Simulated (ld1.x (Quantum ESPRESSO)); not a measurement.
# LDA (PZ) PAW dataset for berkelium, scalar-relativistic all-electron reference.

```
Element                 : Bk
Generator               : ld1.x (Quantum ESPRESSO) 7.5
Type                    : PAW
Functional              : LDA (PZ)
Relativity              : scalar-relativistic
Frozen core             : [Xe] 4f14 5d10
Valence charge          : 19
Reference configuration : 5f9 6s2 6p6 6d0 7s1 7p0 (charge +1)
Partial waves           : 6s (bound): rcut 1.75, rcutus 2.05 bohr; 7s (bound): rcut 1.75, rcutus 2.05 bohr; 6p (bound): rcut 3.00, rcutus 3.50 bohr; 7p (bound, empty): rcut 3.00, rcutus 3.50 bohr; 6d (bound, empty): rcut 2.70, rcutus 3.40 bohr; 6d channel at -0.05 Ry: rcut 2.70, rcutus 3.40 bohr; 5f (bound): rcut 0.70, rcutus 0.90 bohr; 5f channel at 0.25 Ry: rcut 0.70, rcutus 0.90 bohr
Local potential         : all-electron potential smoothed inside 0.95 bohr (lloc = -1)
Core correction         : a·sin(br)/r model core inside 0.75 bohr
Augmentation charge     : PSQ, radius 0.55 bohr
```

All-electron outer shells of the reference configuration (LDA (PZ), scalar-relativistic, ld1.x):

| shell | level (eV) | outermost node (bohr) | outermost maximum (bohr) |
| --- | --- | --- | --- |
| 5p | -258.89 | 0.37 | 0.64 |
| 5d | -127.98 | 0.39 | 0.71 |
| 6s | -61.36 | 0.70 | 1.21 |
| 6p | -30.55 | 0.80 | 1.47 |
| 5f | -10.33 | 0.39 | 0.89 |
| 7s | -9.56 | 1.58 | 3.12 |
| 6d | -6.84 | 0.96 | 2.28 |
| 7p | -5.24 | 2.04 | 4.32 |

(1) Does this generation succeed?

## Answers

(1) No. ld1.x (Quantum ESPRESSO) 7.5 stopped with "find_q: too many iterations": no Bessel wave vectors were found for the pseudised augmentation function at its matching radius.

The calculation behind this lasted 0.19 s of wall time on one thread (processor not recorded).
